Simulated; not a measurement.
Reactions of `CC[O][Zn][Cl]`.

Program: an electronic-structure code. Geometries: PBE0-D4/def2-TZVP. ΔE: electronic, gas phase. CCSD(T)/CBS is the MP2 limit (def2-TZVPP, def2-QZVPP) plus CCSD(T) − MP2 in def2-TZVPP, frozen cores. This one scheme is used for every species, atoms too. No spin–orbit coupling; open shells (•) take unrestricted orbitals. Spin–orbit coupling would lower the free atoms: a little for C, Cl, O. Bonds to Br, Zn are less sure, by a few kJ/mol each and by 10 to 20 or more in all where they break to atoms, as the def2 sets lack core-valence functions. Scalar relativity is left out up to krypton. Each species was taken in one conformer, which may not be the lowest.

**Question.** Order these by ΔE at CCSD(T)/CBS, lowest first. (An estimate is asked.)
A. `CC[O][Zn][Cl]` + `CNC` → `C[N](C)[Zn][Cl]` + `CCO`
B. `CC[O][Zn][Cl]` → `CC[O]`• + `[Cl][Zn]`•
C. `CC[O][Zn][Cl]` + H₂S → `[SH][Zn][Cl]` + `CCO`
D. `CC[O][Zn][Cl]` + HBr → `[Cl][Zn][Br]` + `CCO`
E. `CC[O][Zn][Cl]` → 2 C• + Cl• + 5 H• + O• + Zn (atom)
F. `CC[O][Zn][Cl]` + `O[SiH](F)O[SiH2]F` → `CO[SiH](F)O[SiH2]F` + `C[O][Zn][Cl]`
G. `CC[O][Zn][Cl]` + `N[SiH2][AlH2]` → `CN[SiH2][AlH2]` + `C[O][Zn][Cl]`
H. `CC[O][Zn][Cl]` + CH₃OH → `C[O][Zn][Cl]` + `CCO`

**Answer.** D (-1.23 eV), C (-0.69 eV), H (+0.03 eV), A (+0.26 eV), G (+0.63 eV), F (+0.75 eV), B (+3.81 eV), E (+36.26 eV).

Largest T1 diagnostic: 0.018, for `CC[O]`•.

Wall-clock times of runs on species here (2 to 13 atoms): PBE0-D4/def2-TZVPP single point (16 runs), 0.25 to 12 s each on 2 to 8 threads, plus one NVIDIA H100 GPU for one of the runs; PBE0-D4/def2-TZVP vibrational analysis (14 runs), 2.9 s to 3.3 min each on 2 to 8 threads. They ran on various AMD EPYC and Arm Neoverse processors (where recorded). Some hosts and some GPUs were shared with other jobs. The program was a development build.
